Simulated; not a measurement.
Reactions of `CNB(C)O`.

Computed with an electronic-structure code on PBE0-D4/def2-TZVP structures; ΔE is electronic, products minus reactants. CCSD(T)/CBS adds triple-zeta CCSD(T) − MP2 to the extrapolated MP2 energy (def2 sets, frozen cores). This one scheme is used for every species, atoms too. Functionals use def2-TZVPP. No spin–orbit coupling; open shells (•) take unrestricted orbitals. Spin–orbit coupling would lower the free atoms: a little for B, C, O. Each species was taken in one conformer, which may not be the lowest.

| reaction | r2SCAN-D4 (kcal/mol) | ωB97M-V (kcal/mol) | PBE-D4 (kcal/mol) | CCSD(T)/CBS(def2) (kcal/mol) |
| --- | --- | --- | --- | --- |
| `CNB(C)O` + `C[SiH](O)S` → `CB(O)S` + `CN[SiH](C)O` | 10.4 | 10.4 | 11.0 | 10.2 |
| `CNB(C)O` + HCl → `CNB(C)Cl` + H₂O | 3.0 | 3.1 | 2.1 | 2.1 |
| `CNB(C)O` → B• + 2 C• + 8 H• + N• + O• | 1239.9 | 1243.0 | 1262.9 | 1235.8 |
| `CNB(C)O` + `B[SiH2][SiH3]` → `CB(O)[SiH2][SiH3]` + `BNC` | -11.2 | -11.5 | -12.9 | -10.9 |
| `CNB(C)O` → `BNC(C)O` | 46.2 | 45.2 | 44.7 | 45.2 |
| `CNB(C)O` + `F[Si]1(Cl)C[SiH2]1` → `CNB(C)Cl` + `O[Si]1(F)C[SiH2]1` | 3.3 | 3.1 | 3.8 | 2.6 |
| `CNB(C)O` + `BCBCl` → `BCB(C)O` + `CNBCl` | -8.5 | -8.5 | -8.8 | -8.0 |
| `CNB(C)O` + SiH₄ → `CNB(C)[SiH3]` + H₂O | 30.2 | 31.1 | 26.5 | 28.8 |
| `CNB(C)O` + `FBC[SiH3]` → `CNB(C)[SiH3]` + `OCBF` | 56.9 | 57.6 | 52.4 | 57.1 |
| `CNB(C)O` + `C=CCO` → `CB(O)CO` + `C=CNC` | 27.5 | 28.7 | 26.4 | 30.5 |

Largest T1 diagnostic: 0.014, for `B[SiH2][SiH3]`.

Wall times of runs on species here (2 to 15 atoms): PBE-D4/def2-TZVPP single point (23 runs), 0.25 to 3.6 s each; r2SCAN-D4/def2-TZVPP single point (23 runs), 0.45 to 7 s each; PBE0-D4/def2-TZVP relaxation (23 runs), 0.65 s to 1.8 min each; PBE0-D4/def2-TZVP vibrational analysis (17 runs), 0.8 s to 4.3 min each. They ran on 2 to 4 threads of various AMD EPYC, Arm Neoverse and Intel Xeon processors (where recorded). Some hosts were shared, and the program was a development build.
